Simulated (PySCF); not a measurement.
An unknown is described by computed data only.

Elements present: B, C, Cl, H and S. Monoisotopic mass: 177.9349 u.

| Property | Result |
| --- | --- |
| 1H NMR | chemical shifts (computed TMS as zero) by class: 2.20 (6 H) ppm [GIAO PBE0/pcSseg-1] |
| Triplet | lowest triplet excitation (Tamm–Dancoff): 6.80 eV [TDA wB97X-D/def2-SVPD] |
| 13C NMR | chemical shifts (computed TMS as zero) by class: 23.2 (2 C) ppm [GIAO PBE0/pcSseg-1] |
| Polarisability | 100.3 au [wB97X-D/def2-SVPD] |
| Rotational structure | rotational constants A, B, C: 1.270, 1.048, 0.931 GHz [PBE0-D3(BJ)/def2-SVP] |
| NMR, other nuclei | isotropic shieldings of nuclei other than C and H, by class: 91 (1 B), 498 (1 S), 828 (3 Cl) ppm [GIAO PBE0/pcSseg-1] |
| UV, first state | lowest singlet excitation: 7.25 eV (171 nm, f = 0.000) [TDDFT wB97X-D/def2-SVPD] |

Electronic properties: PySCF, gas phase, density fitting. Levels stand in brackets. Isolated species at its PBE0-D3(BJ)/def2-SVP geometry, gas phase. NMR values are class means; diastereotopic atoms form classes of their own.

Task: Which formula fits the mass and the elements?

Result: C2H6BCl3S (calculated 177.9349). No other formula that holds each of these elements comes within 0.0003 u with a fitting electron parity and a possible valence count.

Task: Propose a structure and show how it fits.

Result: 2 carbons fall into 1 class: carbon bonded to S and 3 H (23.2 ppm, 2 C). All hydrogens form one class (2.20 ppm): hydrogen on carbon. The other shieldings belong to: 91 ppm, boron bonded to 3 Cl and S; 498 ppm, sulfur bonded to B and 2 C; 828 ppm, chlorine bonded to B. The optimised geometry has point group Cs and is an asymmetric top. Structure: B(SMe2)Cl3 (`CS(C)->B(Cl)(Cl)Cl`). The assignments are read from this structure; whether some other isomer fits the data as well wasn't checked.

Wall time of the runs with 13 atoms in the input: PBE0/pcSseg-1 NMR shielding, 28 s; TDDFT wB97X-D/def2-SVPD, 53 s; PBE0-D3(BJ)/def2-SVP geometry optimisation, 70 s. They ran on one thread of Arm Neoverse V1. Each time covers all that its run computed. The hosts were shared, so the times are rough.
